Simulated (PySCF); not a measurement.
Species: (H2Ga-mu-NCS)2, C₂H₄Ga₂N₂S₂.
Geometry (PBE0-D3(BJ)/def2-SVP, Å), atoms numbered from 1 in this order:
```
atom  x, y, z in Å
Ga1   -0.9923   -1.0024    0.5988
H2    -2.0567   -0.3575    1.5359
H3    -0.7642   -2.4798    0.1597
N4    -0.8119    0.1821   -1.0591
C5    -1.5482    0.3579   -2.0091
S6    -2.4922    0.5874   -3.2353
Ga7    1.0163    0.9763   -0.5957
H8     2.0755    0.3211   -1.5319
H9     0.7981    2.4577   -0.1652
N10    0.8312   -0.1984    1.0674
C11    1.5606   -0.3594    2.0254
S12    2.4992   -0.5680    3.2599
```

Level of theory: PySCF, delta-SCF UKS SCAN, pcX-2 on the ionised atom, pcseg-1 elsewhere, spin-free X2C. Vertical ΔSCF values, vacuum level as zero.

One binding energy is withheld.

| atom(s) | bonded to | level | binding energy (eV) |
| --- | --- | --- | --- |
| C5/C11 | N and S | C 1s | 293.36 |
| N4/N10 | C and 2 Ga | N 1s | 405.24 |
| S6/S12 | C | S 1s | ? |

(1) What is the S 1s binding energy of S6/S12?

(2) What is the longest wavelength that can ionise S 1s of S6/S12 vertically?

## Answers

(1) 2477.53 eV (sulfur bonded to C).

(2) λ = hc/E = 12398.42 eV Å / 2477.53 eV = 5.004 Å.

The first atom of each set that the bonding makes equivalent was ionised and stands for the set. Not every level is listed. No level of gallium is listed. The structure is a single PBE0-D3(BJ)/def2-SVP conformer in the gas phase; no vibrational or solvent corrections.

Cost: the PySCF run behind this (12 atoms in its input) took 41 s of wall time on one thread of Intel Xeon 6975P-C, with a peak memory of 0.76 GiB. The host was shared, so the time is rough.
